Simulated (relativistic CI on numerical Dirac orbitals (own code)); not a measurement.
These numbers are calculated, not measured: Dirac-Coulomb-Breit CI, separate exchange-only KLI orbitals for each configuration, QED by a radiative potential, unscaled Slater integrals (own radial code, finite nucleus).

Configuration list (outside the closed core [Ar] 3d10): 4s2 4p6 4d3, 4s2 4p6 4d2 4f, 4s2 4p5 4d4, 4s2 4p5 4d3 4f, 4s 4p6 4d4, 4s 4p6 4d3 4f, 4s2 4p6 4d2 5s, 4s2 4p6 4d 4f 5s, 4s2 4p6 4d2 5p, 4s2 4p6 4d2 5d, 4s2 4p5 4d3 5s, 4p6 4d4 4f, 4s2 4p6 4d2 5f, 4s2 4p5 4d3 5p, 4s 4p6 4d2 4f 5s, 4s2 4p6 4d2 5g, 4s2 4p6 4d 5s 5p, 4s 4p6 4d3 5s, 4s2 4p6 4d2 6s, 4s2 4p6 4d2 6p, 4s2 4p6 4d2 6f, 4s2 4p6 4d2 7p, 4s2 4p6 4d 4f2, 4s2 4p6 4f3, 4s2 4p5 4d 4f3, 4s 4p6 4d 4f3, 4s2 4p6 4f2 5s, 4s2 4p6 4d 5s2, 4s2 4p6 4f 5s2, 4s2 4p5 4d 4f 5s2, 4s 4p6 4d 4f 5s2, 4s2 4p6 4d 5p2, 4s2 4p6 4f 5p2, 4s2 4p5 4d 4f 5p2, 4s 4p6 4d 4f 5p2, 4s2 4p6 5s 5p2. Double excitations out of closed p, d and f shells are left out; levels of such configurations are missing from the list, as are those of other unlisted configurations, and high levels can miss mixing partners. These lack a partner that the ground configuration has and come out too high: 4s2 4p6 4d2 5p, 4s2 4p6 4d2 5d, 4s2 4p5 4d3 5s, 4s2 4p6 4d2 5f, 4s2 4p5 4d3 5p.

At this charge energies of transitions that change n are usually good to better than 1 %, and those within a shell (Δn = 0) to a few per cent.

Outline of the computed level scheme of Fr XLIX. Lowest level of each configuration: 4s2 4p6 4d3 4F_3/2 at 0.000 eV; 4s2 4p5 4d4 4P°_3/2 at 211.953 eV; 4s2 4p6 4d2 4f 4H°_7/2 at 287.891 eV.

Some strong electric-dipole decays among the lowest 45 levels: 4s2 4p5 4d4 4D°_1/2 → 4s2 4p6 4d3 4F_3/2 (5.6e+11 s⁻¹); 4s2 4p5 4d4 2D°_3/2 → 4s2 4p6 4d3 4F_3/2 (3.6e+11 s⁻¹); 4s2 4p5 4d4 2F°_5/2 → 4s2 4p6 4d3 4F_3/2 (2.5e+11 s⁻¹); 4s2 4p5 4d4 4D°_5/2 → 4s2 4p6 4d3 4F_3/2 (2.1e+10 s⁻¹); 4s2 4p5 4d4 4D°_7/2 → 4s2 4p6 4d3 4F_5/2 (1.3e+10 s⁻¹); 4s2 4p5 4d4 4P°_1/2 → 4s2 4p6 4d3 4P_3/2 (1.2e+10 s⁻¹); 4s2 4p5 4d4 4F°_5/2 → 4s2 4p6 4d3 4F_3/2 (1.2e+10 s⁻¹); 4s2 4p5 4d4 4P°_3/2 → 4s2 4p6 4d3 4F_3/2 (9.7e+09 s⁻¹).

LS names give the leading component of a level, which can be under half, so a name can repeat, a term be missing and a line seem to break the LS rules.

Cost: the run behind this needed 14 s of wall time on one thread of Arm Neoverse V1. The host was shared with other jobs, which can slow a run.
